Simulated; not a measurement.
CH₃FSeSi, SMILES `F[SiH]1C[Se]1`, 7 atoms. Charge 0, multiplicity 1. Correlated methods include outer-core shells of Se, which these sets cover unevenly. Scalar relativity is left out up to krypton. All runs use 2 threads of an Arm Neoverse V1 on a shared host. Correlated methods freeze the cores.

How many basis functions does each run have, and how long does it take? RHF-CCSD(T)/def2-TZVPP energy; RKS PBE0-D4/def2-SVP energy; direct RPA on PBE orbitals/def2-TZVPP energy; RHF-MP2/def2-QZVPP energy; RKS HSE06 (plane-wave form)-D4/def2-TZVPP energy; RHF-CCSD(T)/def2-SVP energy; RKS PBE0-D4/def2-QZVPP energy; RKS ωB97M-V/def2-QZVPP energy; RKS r2SCAN0-D4/def2-TZVPP energy; RKS PBE0-D4/def2-TZVP relaxation (8 steps); RKS ωB97X-V/def2-TZVPP energy; RKS ωB97M-V/def2-SVP energy. (Estimate.)

The program gave: Other jobs shared the machine, so times are rough.

```json
{"level": "RKS PBE0-D4/def2-SVP", "job": "energy", "functions": "93", "wall time": "1.6 s", "peak host memory (GiB)": "0.18"}
{"level": "RKS HSE06 (plane-wave form)-D4/def2-TZVPP", "job": "energy", "functions": "194", "wall time": "4.4 s", "peak host memory (GiB)": "0.51"}
{"level": "RHF-CCSD(T)/def2-SVP", "job": "energy", "functions": "93", "wall time": "5.5 s", "peak host memory (GiB)": "0.32"}
{"level": "direct RPA on PBE orbitals/def2-TZVPP", "job": "energy", "functions": "194", "wall time": "6 s", "peak host memory (GiB)": "0.37"}
{"level": "RKS r2SCAN0-D4/def2-TZVPP", "job": "energy", "functions": "194", "wall time": "7 s", "peak host memory (GiB)": "0.51"}
{"level": "RKS ωB97M-V/def2-SVP", "job": "energy", "functions": "93", "wall time": "7.5 s", "peak host memory (GiB)": "0.27"}
{"level": "RKS PBE0-D4/def2-QZVPP", "job": "energy", "functions": "363", "wall time": "11 s", "peak host memory (GiB)": "1.2"}
{"level": "RKS ωB97X-V/def2-TZVPP", "job": "energy", "functions": "194", "wall time": "11 s", "peak host memory (GiB)": "0.59"}
{"level": "RHF-MP2/def2-QZVPP", "job": "energy", "functions": "363", "wall time": "23 s", "peak host memory (GiB)": "1.6"}
{"level": "RKS ωB97M-V/def2-QZVPP", "job": "energy", "functions": "363", "wall time": "26 s", "peak host memory (GiB)": "1.3"}
{"level": "RKS PBE0-D4/def2-TZVP", "job": "relaxation (8 steps)", "functions": "165", "wall time": "40 s", "peak host memory (GiB)": "0.41"}
{"level": "RHF-CCSD(T)/def2-TZVPP", "job": "energy", "functions": "194", "wall time": "100 s", "peak host memory (GiB)": "2.2"}
```
